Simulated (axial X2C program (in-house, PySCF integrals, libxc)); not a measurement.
Ionising AtC

Calculated with an in-house all-electron X2C program for linear molecules (integrals from PySCF), spin-free (one-electron X2C) or two-component (2c: spin–orbit coupling with atomic mean-field Coulomb and Gaunt terms, which also bring small scalar terms), in Dyall basis sets with cores contracted in-house; open shells are unrestricted.

Basis sets: At dyall-cv3z, C dyall-v3z. Frozen shells (counts by l): AtC At 5s4p3d1f, C 1s, 11 electrons correlated; AtC⁺ At 5s4p3d1f, C 1s, 10 electrons correlated. Coupled cluster in natural virtuals with an MP2 remainder. Where the outer core of a metal is frozen, bonds come out longer and ionisation energies lower.

| Hamiltonian | level | AtC state | Re (Å) | ωe (cm⁻¹) | De (eV) |
| --- | --- | --- | --- | --- | --- |
| spin-free | PBE0 | M_S = 1/2, Λ = 1 | 2.119 | 606.4 | 2.72 |
| spin-free | CCSD | M_S = 1/2, Λ = 1 | 2.135 | 590.1 | 2.21 |
| spin-free | CCSD(T) | M_S = 1/2, Λ = 1 | 2.136 | 592.7 | 2.45 |
| 2c | PBE0 | Ω = 1/2 | 2.140 | 578.2 | 2.26 |

Adiabatic ionisation energy (minimum to minimum, no zero-point term) and constants of AtC⁺:

```tsv
Hamiltonian	level	AtC⁺ state	IE (eV)	Re (Å)	ωe (cm⁻¹)	De (eV)	fragments
spin-free	PBE0	M_S = 0, Λ = 0	8.38	1.992	790.2	4.31	At+ + C
spin-free	CCSD	M_S = 0, Λ = 0	8.18	1.997	790.1	3.73	At+ + C
spin-free	CCSD(T)	M_S = 0, Λ = 0	7.96	2.016	757.2	4.21	At+ + C
2c	PBE0	Ω = 0	8.42	2.022	725.0	n/a	At+ + C
```

(1) Add the zero-point terms to the ionisation energy at PBE0, 2c, and say whether the electron removed was bonding.

Each entry is the lowest single determinant of a limited PBE0 search at one distance. De goes to single-determinant-based atoms at the same level (for ions the charge split of lowest energy) and is withheld (n/a) where an atom does not fit its ground term or J level. Main or longest-lived isotopes. One determinant is a doubtful description, or other states lie close, for AtC, AtC⁺; these need not be ground states, and all values refer to the states named. Some light 2c atoms are not at their ground J level, so De misses part of their lowering (0.04 eV or less). The functionals have no current term, which raises determinants with orbital currents.

## Answers

(1) IE0 = IE + (ωe⁺ − ωe)/2 = 8.42 + (0.009) = 8.43 eV. Re changes by -0.118 Å, so the bond shortens, as on loss of an antibonding or a polarising non-bonding electron.

Time and hardware: 6 timed runs behind this (inputs of 2 atoms) took 3.3 to 20 s of wall time each (median 6.2 s), on one thread of AMD EPYC 9B45 (Zen 5), where recorded. Some hosts were shared with other jobs, which can slow a run.
